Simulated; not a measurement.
Values are calculated unless marked as measured or tabulated.
All-electron atom: Md+ in [Rn] 5f12 6d1 7s1 (not the ground configuration).

Code: a radial shooting solver on a logarithmic mesh with Libxc functionals. Model: scalar-relativistic Kohn-Sham, PBE, spin-unpolarised, spherical densities, finite nucleus; Fermi nuclear charge, rms radius 5.89 fm (estimated from 0.836 A^(1/3) + 0.57 fm).

Energy parts (hartree):
part                       energy
total                 -35607.8680
kinetic                43749.6341
electron-nucleus      -91835.3879
Hartree                13038.2688
exchange-correlation    -560.3830

Orbitals (lengths in bohr, moments of r in powers of bohr; <r^-3> diverges for s and p1/2):
| orbital | occ. | eigenvalue (hartree) | <r^-3> |
|---|---|---|---|
| 1s | 2 | -5373.569 | - |
| 2s | 2 | -1043.029 | - |
| 2p | 6 | -834.5708 | 71450 |
| 3s | 2 | -271.2534 | - |
| 3p | 6 | -214.5861 | 17990 |
| 3d | 10 | -172.3280 | 1817 |
| 4s | 2 | -72.98430 | - |
| 4p | 6 | -54.54651 | 4968 |
| 4d | 10 | -38.44167 | 465.5 |
| 4f | 14 | -22.26067 | 107.7 |
| 5s | 2 | -17.14854 | - |
| 5p | 6 | -11.21518 | 1295 |
| 5d | 10 | -5.66956 | 102.4 |
| 5f | 12 | -0.63150 | 12.83 |
| 6s | 2 | -2.67959 | - |
| 6p | 6 | -1.30453 | 195.1 |
| 6d | 1 | -0.27641 | 5.321 |
| 7s | 1 | -0.38993 | - |

The highest occupied level is 6d at -7.522 eV. The density falls to 0.001 e/bohr^3 at r = 4.50 bohr. Summed over all electrons, <r^2> = 70.10 bohr^2, which gives a Langevin (diamagnetic) susceptibility term of -55.5 x 10^-6 cm^3/mol.

Run on one thread of a shared host, so times are rough (Arm Neoverse V2): 0.19 s of CPU time, 0.19 s wall, 16 iterations on 2398 mesh points.
